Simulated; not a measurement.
Ionisation ladder of neptunium, from Np44+ to Np65+. Each ion is in the ground configuration listed by NIST, and IE = E(next ion) - E(this ion). Calculated with a radial shooting solver on a logarithmic mesh with Libxc functionals: scalar-relativistic Kohn-Sham, PBE, spin-polarised, spherical densities, finite nucleus; open shells are filled with parallel spins first (spin-orbit coupling, left out, can overturn this in heavy ions); Fermi nuclear charge, rms radius 5.7436 fm.

[
 {"species": "Np44+", "configuration": "[Kr] 4d10 4f3", "E (hartree)": "-27541.9149", "IE, Delta-SCF (eV)": "2148.6", "-e(HOMO) (eV)": "2111.9", "HOMO": "4f up", "<r> HOMO (bohr)": "0.297", "IE, NIST (eV)": "2140", "kind": "theory", "error (eV)": "+8.6"},
 {"species": "Np45+", "configuration": "[Kr] 4d10 4f2", "E (hartree)": "-27462.9537", "IE, Delta-SCF (eV)": "2224.3", "-e(HOMO) (eV)": "2187.1", "HOMO": "4f up", "<r> HOMO (bohr)": "0.294", "IE, NIST (eV)": "2230", "kind": "theory", "error (eV)": "-5.7"},
 {"species": "Np46+", "configuration": "[Kr] 4d10 4f1", "E (hartree)": "-27381.2126", "IE, Delta-SCF (eV)": "2300.8", "-e(HOMO) (eV)": "2263.2", "HOMO": "4f up", "<r> HOMO (bohr)": "0.292", "IE, NIST (eV)": "2310", "kind": "theory", "error (eV)": "-9.2"},
 {"species": "Np47+", "configuration": "[Kr] 4d10", "E (hartree)": "-27296.6606", "IE, Delta-SCF (eV)": "2701.4", "-e(HOMO) (eV)": "2667.8", "HOMO": "4d", "<r> HOMO (bohr)": "0.313", "IE, NIST (eV)": "2675", "kind": "theory", "error (eV)": "+26.4"},
 {"species": "Np48+", "configuration": "[Kr] 4d9", "E (hartree)": "-27197.3858", "IE, Delta-SCF (eV)": "2773.0", "-e(HOMO) (eV)": "2739.2", "HOMO": "4d down", "<r> HOMO (bohr)": "0.312", "IE, NIST (eV)": "2745", "kind": "theory", "error (eV)": "+28.0"},
 {"species": "Np49+", "configuration": "[Kr] 4d8", "E (hartree)": "-27095.4811", "IE, Delta-SCF (eV)": "2844.9", "-e(HOMO) (eV)": "2811.0", "HOMO": "4d down", "<r> HOMO (bohr)": "0.310", "IE, NIST (eV)": "2817", "kind": "theory", "error (eV)": "+27.9"},
 {"species": "Np50+", "configuration": "[Kr] 4d7", "E (hartree)": "-26990.9336", "IE, Delta-SCF (eV)": "2917.1", "-e(HOMO) (eV)": "2883.1", "HOMO": "4d down", "<r> HOMO (bohr)": "0.308", "IE, NIST (eV)": "2894", "kind": "theory", "error (eV)": "+23.1"},
 {"species": "Np51+", "configuration": "[Kr] 4d6", "E (hartree)": "-26883.7328", "IE, Delta-SCF (eV)": "2989.5", "-e(HOMO) (eV)": "2955.4", "HOMO": "4d down", "<r> HOMO (bohr)": "0.307", "IE, NIST (eV)": "2969", "kind": "theory", "error (eV)": "+20.5"},
 {"species": "Np52+", "configuration": "[Kr] 4d5", "E (hartree)": "-26773.8718", "IE, Delta-SCF (eV)": "3081.4", "-e(HOMO) (eV)": "3046.3", "HOMO": "4d up", "<r> HOMO (bohr)": "0.305", "IE, NIST (eV)": "3041", "kind": "theory", "error (eV)": "+40.4"},
 {"species": "Np53+", "configuration": "[Kr] 4d4", "E (hartree)": "-26660.6339", "IE, Delta-SCF (eV)": "3156.1", "-e(HOMO) (eV)": "3120.8", "HOMO": "4d up", "<r> HOMO (bohr)": "0.303", "IE, NIST (eV)": "3181", "kind": "theory", "error (eV)": "-24.9"},
 {"species": "Np54+", "configuration": "[Kr] 4d3", "E (hartree)": "-26544.6487", "IE, Delta-SCF (eV)": "3231.2", "-e(HOMO) (eV)": "3195.8", "HOMO": "4d up", "<r> HOMO (bohr)": "0.301", "IE, NIST (eV)": "3255", "kind": "theory", "error (eV)": "-23.8"},
 {"species": "Np55+", "configuration": "[Kr] 4d2", "E (hartree)": "-26425.9035", "IE, Delta-SCF (eV)": "3306.6", "-e(HOMO) (eV)": "3271.0", "HOMO": "4d up", "<r> HOMO (bohr)": "0.300", "IE, NIST (eV)": "3338", "kind": "theory", "error (eV)": "-31.4"},
 {"species": "Np56+", "configuration": "[Kr] 4d1", "E (hartree)": "-26304.3884", "IE, Delta-SCF (eV)": "3382.1", "-e(HOMO) (eV)": "3346.5", "HOMO": "4d up", "<r> HOMO (bohr)": "0.298", "IE, NIST (eV)": "3413", "kind": "theory", "error (eV)": "-30.9"},
 {"species": "Np57+", "configuration": "[Kr]", "E (hartree)": "-26180.0968", "IE, Delta-SCF (eV)": "3808.0", "-e(HOMO) (eV)": "3773.8", "HOMO": "4p", "<r> HOMO (bohr)": "0.300", "IE, NIST (eV)": "3718", "kind": "theory", "error (eV)": "+90.0"},
 {"species": "Np58+", "configuration": "[Ar] 3d10 4s2 4p5", "E (hartree)": "-26040.1562", "IE, Delta-SCF (eV)": "3881.9", "-e(HOMO) (eV)": "3848.0", "HOMO": "4p down", "<r> HOMO (bohr)": "0.299", "IE, NIST (eV)": "3792", "kind": "theory", "error (eV)": "+89.9"},
 {"species": "Np59+", "configuration": "[Ar] 3d10 4s2 4p4", "E (hartree)": "-25897.4989", "IE, Delta-SCF (eV)": "3955.0", "-e(HOMO) (eV)": "3921.5", "HOMO": "4p down", "<r> HOMO (bohr)": "0.297", "IE, NIST (eV)": "3872", "kind": "theory", "error (eV)": "+83.0"},
 {"species": "Np60+", "configuration": "[Ar] 3d10 4s2 4p3", "E (hartree)": "-25752.1555", "IE, Delta-SCF (eV)": "4049.6", "-e(HOMO) (eV)": "4014.6", "HOMO": "4p up", "<r> HOMO (bohr)": "0.296", "IE, NIST (eV)": "3947", "kind": "theory", "error (eV)": "+102.6"},
 {"species": "Np61+", "configuration": "[Ar] 3d10 4s2 4p2", "E (hartree)": "-25603.3372", "IE, Delta-SCF (eV)": "4124.9", "-e(HOMO) (eV)": "4090.2", "HOMO": "4p up", "<r> HOMO (bohr)": "0.295", "IE, NIST (eV)": "4353", "kind": "theory", "error (eV)": "-228.1"},
 {"species": "Np62+", "configuration": "[Ar] 3d10 4s2 4p1", "E (hartree)": "-25451.7514", "IE, Delta-SCF (eV)": "4199.3", "-e(HOMO) (eV)": "4165.0", "HOMO": "4p up", "<r> HOMO (bohr)": "0.294", "IE, NIST (eV)": "4441", "kind": "theory", "error (eV)": "-241.7"},
 {"species": "Np63+", "configuration": "[Ar] 3d10 4s2", "E (hartree)": "-25297.4309", "IE, Delta-SCF (eV)": "4682.6", "-e(HOMO) (eV)": "4646.5", "HOMO": "4s", "<r> HOMO (bohr)": "0.281", "IE, NIST (eV)": "4658", "kind": "theory", "error (eV)": "+24.6"},
 {"species": "Np64+", "configuration": "[Ar] 3d10 4s1", "E (hartree)": "-25125.3489", "IE, Delta-SCF (eV)": "4768.8", "-e(HOMO) (eV)": "4732.3", "HOMO": "4s up", "<r> HOMO (bohr)": "0.280", "IE, NIST (eV)": "4744", "kind": "theory", "error (eV)": "+24.8"},
 {"species": "Np65+", "configuration": "[Ar] 3d10", "E (hartree)": "-24950.0992", "IE, Delta-SCF (eV)": "7693.0", "-e(HOMO) (eV)": "7612.6", "HOMO": "3d", "<r> HOMO (bohr)": "0.132", "IE, NIST (eV)": "7610", "kind": "theory", "error (eV)": "+83.0"}
]

Reference values: NIST Atomic Spectra Database (exp. = measured, semi-emp. = semi-empirical, theory = theoretical value adopted there). The ionisation energy per charge of the ion left behind rises most, in proportion, at Np65+ ([Ar] 3d10), from 73.366 to 116.56 eV. Open shells are spherical and high-spin; term and fine-structure splittings are not resolved. Spin-orbit splitting is averaged out at the scalar-relativistic level.

Run times: 23 timed runs behind this needed 0.12 to 0.19 s of wall time each (median 0.16 s), on one thread (processor not recorded).
